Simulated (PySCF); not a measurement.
BrZn (SMILES [Zn][Br]), doublet, at a GFN2-xTB geometry (such geometries of metal compounds can be far from the true shape) (the spin is typed, not shown lowest); PBE0/cc-pVDZ, IEF-PCM(water) run with PySCF.

This input is right and runs as meant.

PySCF was given this input:
```python
from pyscf import gto, scf, dft, solvent

mol = gto.Mole()
mol.atom = '''
    Zn   -0.000000   -0.000000   -1.315299
    Br    0.000000    0.000000    1.127399
'''
mol.basis = 'cc-pvdz'
mol.charge = 0
mol.spin = 1
mol.verbose = 4
mol.build()

mf = dft.UKS(mol)
mf.xc = 'pbe0'
mf = mf.PCM()
mf.with_solvent.method = 'IEF-PCM'
mf.with_solvent.eps = 78.3553
mf.kernel()
```

It converges to -4353.06410 Eh.

Edit:
```diff
 mf = mf.PCM()
-mf.with_solvent.method = 'IEF-PCM'
+mf.with_solvent.method = 'IEFPCM-SMD'
 mf.with_solvent.eps = 78.3553
```

Question: What happens when this is run?

Answer: The model's name is misspelt. The program stops before any SCF cycle: `RuntimeError: Unknown implicit solvent model: IEFPCM-SMD`.

Edit:
```diff
 mf.with_solvent.method = 'IEF-PCM'
-mf.with_solvent.eps = 78.3553
+mf.with_solvent.eps = 'water'
 mf.kernel()
```

Question: What happens when this is run?

Answer: Eps was given the solvent's name. The program stops before any SCF cycle: `TypeError: unsupported operand type(s) for -: 'str' and 'float'`.

Edit:
```diff
 mf.xc = 'pbe0'
-mf = mf.PCM()
-mf.with_solvent.method = 'IEF-PCM'
-mf.with_solvent.eps = 78.3553
+mf.PCM()
 mf.kernel()
```

Question: Predict the outcome of the edited job.

Answer: mf.PCM() returns a new object, which wasn't kept. The run ends without an error, but with the wrong result: -4353.03775 Eh against -4353.06410 Eh for the correct input (16.53 kcal/mol).
